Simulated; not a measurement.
Results of a calculation; reference values are marked as such.
All-electron atom: Og in [Rn] 5f14 6d10 7s2 7p5 6f1 (a chosen configuration; the ground configuration is not known). Code: a radial shooting solver on a logarithmic mesh with Libxc functionals. Model: Dirac Kohn-Sham, AM05, spin-unpolarised, spherical densities, point nucleus; open shells fill j = l - 1/2 first.

X-ray form factor f0, the Fourier transform of the density (f0(0) = 118):

| sin(theta)/lambda (1/angstrom) | f0 (electrons) |
|---|---|
| 0.05 | 115.461 |
| 0.1 | 111.584 |
| 0.15 | 106.338 |
| 0.2 | 100.727 |
| 0.25 | 95.252 |
| 0.3 | 90.103 |
| 0.4 | 80.912 |
| 0.5 | 73.092 |
| 0.6 | 66.425 |
| 0.8 | 55.753 |
| 1 | 47.732 |
| 1.25 | 40.382 |
| 1.5 | 35.026 |
| 2 | 27.226 |

The calculation behind this took 0.72 s on one thread (processor not recorded).
